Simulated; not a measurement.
C2H8FNSi (`CC(N)[SiH2]F`). Total charge 0; spin multiplicity 1.

```xyz
13

C    -0.4209   -0.6450    1.3206
C    -0.0223    0.4281    0.3209
N     1.4252    0.6630    0.3956
Si   -0.5679   -0.0076   -1.4242
F    -0.0097    1.1294   -2.4144
H     0.0282   -1.6110    1.0670
H    -1.5048   -0.7816    1.3531
H    -0.0755   -0.3722    2.3210
H    -0.5145    1.3650    0.6098
H     1.7134    1.3749   -0.2656
H     1.9344   -0.1823    0.1604
H     0.0570   -1.2944   -1.8350
H    -2.0428   -0.0664   -1.6093
```

(1) List the harmonic frequencies (cm⁻¹, unscaled) at PBE0-D4/def2-TZVP. (Best estimate.)

(2) Is this a minimum?

(3) Give the ideal-gas thermochemistry at 298.15 K and 1 bar (rigid rotor, harmonic oscillator; point group C1, symmetry number 1).

(4) Rotational constants (cm⁻¹)?

Results:

(1) Computed: 82, 136, 215, 248, 281, 299, 415, 580, 703, 737, 848, 866, 900, 927, 952, 995, 1038, 1133, 1238, 1271, 1373, 1402, 1478, 1495, 1652, 2208, 2217, 3032, 3037, 3105, 3123, 3507, 3594.

(2) Yes, all 33 modes are real.

(3) Zero-point energy 269.7 kJ/mol; H(298) − E = 291.2 kJ/mol; entropy 345.7 J/(mol·K), of which translation 165.4, rotation 111.5, vibration 68.8; G(298) − E = 188.2 kJ/mol. Modes under 100 cm⁻¹ are hindered rotations or soft bends, so the harmonic entropy is rough.

(4) 0.2156, 0.08626, 0.06732.

Wall-clock times of runs on this molecule (13 atoms): PBE0-D4/def2-TZVP relaxation, 24 s; PBE0-D4/def2-TZVP vibrational analysis, 2.2 min. They ran on 4 threads of Intel Xeon Platinum 8488C. The hosts were shared, and the program was a development build.
